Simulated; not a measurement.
At2+, configuration [Xe] 4f14 5d9 6s2 6p3 7s1 (not the ground configuration). Method: scalar-relativistic Kohn-Sham, r2SCAN, spin-unpolarised, spherical densities, finite nucleus; meta-GGA in the generalised Kohn-Sham scheme; Fermi nuclear charge, rms radius 5.5391 fm; computed with a radial shooting solver on a logarithmic mesh with Libxc functionals.

Unscreened Slater integrals over Kohn-Sham orbitals (eV). Empty in this configuration: 6d.

F0(7s,7s): 5.8281
F0(7s,6p): 6.9804
G1(7s,6p): 0.78290
F0(7s,6s): 7.1781
G0(7s,6s): 0.36546
F0(7s,5d): 7.5357
G2(7s,5d): 0.34918
F0(7s,6d): 6.3388
G2(7s,6d): 2.4926
F0(6p,6p): 11.001
F2(6p,6p): 6.0253
F0(6p,6s): 11.977
G1(6p,6s): 7.5586
F0(6p,5d): 13.406
F2(6p,5d): 4.4860
G1(6p,5d): 1.5385
G3(6p,5d): 1.3977
F0(6p,6d): 8.4313
F2(6p,6d): 3.9033
G1(6p,6d): 4.0314
G3(6p,6d): 2.5436
F0(6s,6s): 13.410
F0(6s,5d): 15.783
G2(6s,5d): 3.0177
F0(6s,6d): 8.7669
G2(6s,6d): 1.9039
F0(5d,5d): 22.345
F2(5d,5d): 11.815
F4(5d,5d): 7.9758
F0(5d,6d): 9.2730
F2(5d,6d): 1.9681
F4(5d,6d): 0.83715
G0(5d,6d): 0.39241
G2(5d,6d): 0.50630
G4(5d,6d): 0.42528
F0(6d,6d): 7.2287
F2(6d,6d): 3.8725
F4(6d,6d): 2.5943

Derived for the open shells (J is the average intra-shell exchange parameter used in DFT+U). 5d: Racah B = F2/49 - 5 F4/441 = 0.1507 eV, C = 35 F4/441 = 0.6330 eV, C/B = 4.20, F4/F2 = 0.675, J = (F2 + F4)/14 = 1.414 eV. 6p: J = F2/5 = 1.205 eV.

The calculation behind this needed 0.18 s (wall time) on one thread (processor not recorded).
